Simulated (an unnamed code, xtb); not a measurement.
One start, two levels: [H11Si5]+ (intended: bonds 11 H–Si, 4 Si–Si), torsions set: Si3-Si2-Si4-H11 = 180 deg, Si3-Si2-Si5-H14 = 90 deg.

```xyz
16

Si     0.7014     0.4851     2.1424
Si     0.0088     0.0062    -0.0355
Si    -2.3874    -0.0878     0.1429
Si     0.9552    -2.1418    -0.5793
Si     0.8444     1.8334    -1.3594
H      0.4335     1.6670     2.9767
H      1.5195    -0.2915     3.0853
H     -2.9066     1.1888     0.6233
H     -2.9202    -0.4025    -1.1780
H     -2.7178    -1.1427     1.1001
H      2.4020    -1.9772    -0.6637
H      0.6060    -3.1144     0.4508
H      0.4187    -2.5768    -1.8671
H      1.0632     2.9907    -0.4921
H      2.1104     1.4132    -1.9508
H     -0.1307     2.1504    -2.3955
```
Charge +1, spin multiplicity 1.

With GFN2-xTB as run in xtb 6.7.1 the first stationary point (minimum) lies 0.29 kcal/mol below the start; the intended bonds are there; point group C1.

Q: What does B3LYP (VWN5)/def2-TZVP, restricted (unnamed code) give from the same start?

A: A different structure: the first stationary point (minimum) lies 16.5 kcal/mol below the start; it rearranges (lost Si2–Si3; formed Si1–Si3, Si2–H9); point group Cs.
Bonds (Å): Si1–Si2 2.353, Si1–Si3 2.323, Si1–H6 1.472, Si1–H7 1.472, Si2–Si4 2.378, Si2–Si5 2.378, Si2–H9 1.695, Si3–H8 1.474, Si3–H9 1.666, Si3–H10 1.474, Si4–H11 1.477, Si4–H12 1.477, Si4–H13 1.476, Si5–H14 1.477 (the first ones only); angles (°): Si2–Si1–Si3 71.2, Si2–Si1–H6 115.9, Si2–Si1–H7 115.9, Si3–Si1–H6 114.5, Si3–Si1–H7 114.5, H6–Si1–H7 116.8, Si1–Si2–Si4 117.1, Si1–Si2–Si5 117.2, Si1–Si2–H9 89.4, Si4–Si2–Si5 123.4, Si4–Si2–H9 97.6, Si5–Si2–H9 97.6, Si1–Si3–H8 121.0, Si1–Si3–H9 91.2 (the first ones only).  Bonds are judged by distance (1.2 times the sum of covalent radii, 1.32 for bridging hydrogen, 1.5 where pieces are held stiffly; atoms across a flat four-ring of two O, N, S or halogen bridges, and doubly bridged s-block atoms, are not joined).
